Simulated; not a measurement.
Species: the mendelevium ion Md3+. Configuration: [Rn] 5f12.

Method: Dirac Kohn-Sham, PBE, spin-unpolarised, spherical densities, point nucleus; open shells fill j = l - 1/2 first; computed with a radial shooting solver on a logarithmic mesh with Libxc functionals.

Energy parts (eV):
part                       energy
total                  -975701.60
kinetic                1275806.56
electron-nucleus      -2591772.20
Hartree                 355824.75
exchange-correlation    -15560.71

Orbitals (lengths in bohr, moments of r in powers of bohr; <r^-3> diverges for s and p1/2; r(90%) holds 90 % of the orbital's charge):
[
 {"orbital": "1s1/2", "occ.": "2", "eigenvalue (eV)": "-146272.8", "<1/r>": "148.2", "r(90%)": "0.0221", "<r^-3>": "-", "small-component weight": "1.60e-01"},
 {"orbital": "2s1/2", "occ.": "2", "eigenvalue (eV)": "-28360.37", "<1/r>": "38.27", "r(90%)": "0.0775", "<r^-3>": "-", "small-component weight": "3.84e-02"},
 {"orbital": "2p1/2", "occ.": "2", "eigenvalue (eV)": "-27406.64", "<1/r>": "38.06", "r(90%)": "0.0665", "<r^-3>": "-", "small-component weight": "3.86e-02"},
 {"orbital": "2p3/2", "occ.": "4", "eigenvalue (eV)": "-21236.51", "<1/r>": "25.41", "r(90%)": "0.0819", "<r^-3>": "49870", "small-component weight": "3.11e-02"},
 {"orbital": "3s1/2", "occ.": "2", "eigenvalue (eV)": "-7384.221", "<1/r>": "13.71", "r(90%)": "0.188", "<r^-3>": "-", "small-component weight": "1.34e-02"},
 {"orbital": "3p1/2", "occ.": "2", "eigenvalue (eV)": "-6954.813", "<1/r>": "13.57", "r(90%)": "0.181", "<r^-3>": "-", "small-component weight": "1.33e-02"},
 {"orbital": "3p3/2", "occ.": "4", "eigenvalue (eV)": "-5498.320", "<1/r>": "10.21", "r(90%)": "0.209", "<r^-3>": "12900", "small-component weight": "1.11e-02"},
 {"orbital": "3d3/2", "occ.": "4", "eigenvalue (eV)": "-4852.626", "<1/r>": "10.11", "r(90%)": "0.186", "<r^-3>": "2317", "small-component weight": "1.10e-02"},
 {"orbital": "3d5/2", "occ.": "6", "eigenvalue (eV)": "-4575.694", "<1/r>": "9.508", "r(90%)": "0.194", "<r^-3>": "1678", "small-component weight": "1.05e-02"},
 {"orbital": "4s1/2", "occ.": "2", "eigenvalue (eV)": "-1999.855", "<1/r>": "5.869", "r(90%)": "0.393", "<r^-3>": "-", "small-component weight": "5.02e-03"},
 {"orbital": "4p1/2", "occ.": "2", "eigenvalue (eV)": "-1802.006", "<1/r>": "5.742", "r(90%)": "0.393", "<r^-3>": "-", "small-component weight": "4.91e-03"},
 {"orbital": "4p3/2", "occ.": "4", "eigenvalue (eV)": "-1404.821", "<1/r>": "4.593", "r(90%)": "0.448", "<r^-3>": "3584", "small-component weight": "4.07e-03"},
 {"orbital": "4d3/2", "occ.": "4", "eigenvalue (eV)": "-1101.235", "<1/r>": "4.421", "r(90%)": "0.449", "<r^-3>": "616.7", "small-component weight": "3.85e-03"},
 {"orbital": "4d5/2", "occ.": "6", "eigenvalue (eV)": "-1031.315", "<1/r>": "4.209", "r(90%)": "0.464", "<r^-3>": "432.9", "small-component weight": "3.66e-03"},
 {"orbital": "4f5/2", "occ.": "6", "eigenvalue (eV)": "-631.2751", "<1/r>": "3.973", "r(90%)": "0.456", "<r^-3>": "112.8", "small-component weight": "3.31e-03"},
 {"orbital": "4f7/2", "occ.": "8", "eigenvalue (eV)": "-611.7363", "<1/r>": "3.894", "r(90%)": "0.463", "<r^-3>": "104.2", "small-component weight": "3.23e-03"},
 {"orbital": "5s1/2", "occ.": "2", "eigenvalue (eV)": "-483.9050", "<1/r>": "2.666", "r(90%)": "0.783", "<r^-3>": "-", "small-component weight": "1.76e-03"},
 {"orbital": "5p1/2", "occ.": "2", "eigenvalue (eV)": "-402.1662", "<1/r>": "2.548", "r(90%)": "0.813", "<r^-3>": "-", "small-component weight": "1.65e-03"},
 {"orbital": "5p3/2", "occ.": "4", "eigenvalue (eV)": "-298.4073", "<1/r>": "2.106", "r(90%)": "0.929", "<r^-3>": "929.8", "small-component weight": "1.33e-03"},
 {"orbital": "5d3/2", "occ.": "4", "eigenvalue (eV)": "-180.9427", "<1/r>": "1.887", "r(90%)": "1.03", "<r^-3>": "137.8", "small-component weight": "1.10e-03"},
 {"orbital": "5d5/2", "occ.": "6", "eigenvalue (eV)": "-165.6639", "<1/r>": "1.801", "r(90%)": "1.08", "<r^-3>": "94.73", "small-component weight": "1.03e-03"},
 {"orbital": "6s1/2", "occ.": "2", "eigenvalue (eV)": "-91.3439", "<1/r>": "1.113", "r(90%)": "1.73", "<r^-3>": "-", "small-component weight": "4.32e-04"},
 {"orbital": "6p1/2", "occ.": "2", "eigenvalue (eV)": "-66.6606", "<1/r>": "0.9918", "r(90%)": "1.94", "<r^-3>": "-", "small-component weight": "3.49e-04"},
 {"orbital": "6p3/2", "occ.": "4", "eigenvalue (eV)": "-49.9897", "<1/r>": "0.8056", "r(90%)": "2.31", "<r^-3>": "139.2", "small-component weight": "2.44e-04"},
 {"orbital": "5f5/2", "occ.": "6", "eigenvalue (eV)": "-36.5905", "<1/r>": "1.301", "r(90%)": "1.62", "<r^-3>": "13.78", "small-component weight": "5.77e-04"},
 {"orbital": "5f7/2", "occ.": "6", "eigenvalue (eV)": "-34.3252", "<1/r>": "1.262", "r(90%)": "1.67", "<r^-3>": "12.30", "small-component weight": "5.48e-04"},
 {"orbital": "7s1/2", "occ.": "0", "eigenvalue (eV)": "-24.8626", "<1/r>": "0.4389", "r(90%)": "4.08", "<r^-3>": "-", "small-component weight": "7.94e-05"},
 {"orbital": "6d3/2", "occ.": "0", "eigenvalue (eV)": "-24.2351", "<1/r>": "0.5629", "r(90%)": "3.33", "<r^-3>": "10.82", "small-component weight": "1.17e-04"},
 {"orbital": "6d5/2", "occ.": "0", "eigenvalue (eV)": "-23.0672", "<1/r>": "0.5349", "r(90%)": "3.48", "<r^-3>": "7.184", "small-component weight": "1.06e-04"}
]

The highest occupied level is 5f7/2 at -34.325 eV. The density falls to 0.001 e/bohr^3 at r = 3.30 bohr. For comparison, the ionisation energy in NIST's Atomic Spectra Database is 40.0 eV (semi-empirical). In exact Kohn-Sham theory the highest level is minus the ionisation energy, but local and semilocal functionals leave it too shallow, through self-interaction and a potential that decays too fast; potentials with the right tail come closer.

Beside tabulated values, note that spin-unpolarised runs miss the spin-polarisation part of the exchange energy of open shells.

The calculation behind this took 0.26 s of wall time on one thread (processor not recorded).
